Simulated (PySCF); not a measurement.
# Electron correlation in S⁺ (sulfur, charge +1)

[Ne] 3s2 3p3, high-spin 4S determinant. Calculation: PySCF 2.14, in dyall-acv3z; no relativity, point nucleus. Frozen: [Ne]; 5 electrons correlated; the 31 highest virtual orbitals of each spin left out.

| level | correlation energy (mhartree) |
| --- | --- |
| CCSD | -112.10 |
| (T) | -3.87 |
| CCSD(T) | -115.97 |

Diagnostics: T1 = 0.0040, D1 = 0.0100, largest double amplitude 0.047.

Problem. Is a single reference adequate?

Solution. Yes: T1 lies below 0.03 and no double amplitude reaches 0.07.
